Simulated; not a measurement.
Consider the cleavage of the Si–Zn bond: `Cl[SiH2][ZnH]` + `S[Si](Cl)(Cl)Cl` → `Cl[SiH2]S[Si](Cl)(Cl)Cl` + `[ZnH2]`.

Calculated with an electronic-structure code (gas phase, PBE0-D4/def2-TZVP geometries, no zero-point term in ΔE). CCSD(T)/CBS is the MP2 limit (def2-TZVPP, def2-QZVPP) plus CCSD(T) − MP2 in def2-TZVPP, frozen cores. DFT in def2-TZVPP. Scalar relativity is left out up to krypton. One conformer a species, not always the lowest.

```csv
level,ΔE (kJ/mol)
r2SCAN-D4,-46.5
ωB97X-V,-44.9
PBE,-29.1
r2SCAN,-42.9
```

(1) What does CCSD(T)/CBS give? (An estimate is asked.)

Largest T1 diagnostic among the species: 0.016.

Answers

(1) Computed: -45.8 kJ/mol. The listed levels differ from it by -0.7, 0.9, 16.7, 2.9 kJ/mol.

In def2-TZVPP, CCSD(T) changes the Hartree–Fock value by −12.9 kJ/mol (the triples alone add −4.0 kJ/mol) and MP2 by −24.6 kJ/mol. From PBE to PBE0 (25 % exact exchange), in def2-TZVPP and without D4, ΔE moves by −3.1 kJ/mol. The D4 term adds −20.0 kJ/mol with B3LYP and −11.4 kJ/mol with PBE0; it sums over pairs of atoms, weighted by their polarisabilities, and B3LYP, whose exchange is more repulsive, gets the larger term.

B3LYP here is the variant with VWN-RPA as its local correlation; programs differ in this.

Wall times of runs on species here: PBE0-D4/def2-TZVP vibrational analysis (3 runs), 9 to 98 s each. They ran on 2 to 4 threads of AMD EPYC 7B13 or Arm Neoverse V1 (where recorded). Some shared hosts; development build.
